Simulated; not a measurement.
**Match the barriers**

Saddle point of CH7NOSi, closed shell (CH₇NOSi ([CH3][O][SiH2][NH2]) → SiNH₅ ([NH2][SiH3]) + CH₂O ([CH2][O]); bonds formed: Si1–H4; bonds broken: Si1–O2, C3–H4), PBE0-D4/def2-TZVP structure:

Si1  (-0.704, -0.483, -0.283)
O2  (0.466, 1.357, -0.469)
C3  (1.388, 0.484, -0.517)
H4  (0.831, -0.863, -0.576)
H5  (-1.153, -0.027, -1.608)
H6  (-1.161, -1.905, -0.100)
N7  (-1.136, 0.164, 1.212)
H8  (1.950, 0.318, -1.453)
H9  (1.980, 0.250, 0.387)
H10  (-0.958, 1.121, 1.460)
H11  (-1.503, -0.416, 1.946)
(Å)

Basis: def2-TZVPP, with def2-QZVPP for the basis limit; cores frozen in the correlated methods. Extrapolation: Hartree–Fock as exp(−7.88 √X), correlation as X^−2.97. Four methods, as single points on the PBE0-D4 structures, gave these electronic barriers from the start structure: 2.804, 2.991, 3.280, 3.704 eV.

Question: The methods were, in alphabetical order, HF, MP2, PBE-D4, r2SCAN-D4. Which gave which? (Judge from chemistry; the calculation decides.)

Answer: By the calculation: PBE-D4 2.804; r2SCAN-D4 2.991; MP2 3.280; HF 3.704 eV. For comparison, CCSD(T) at an estimated basis limit (MP2 extrapolated from triple and quadruple zeta, plus CCSD(T) − MP2 in triple zeta) gives 3.251 eV.

T1 diagnostic: at most 0.016.

Labels in which every atom is bracketed show which atoms are joined, not bond orders.

For scale, one of the runs: CCSD(T)/def2-TZVPP, 233 basis functions (an equivalent command: `dft run in.yaml --threads 4`). The run took 100 s on 4 CPU threads (shared host), with 4.2 GiB of host memory at its peak.
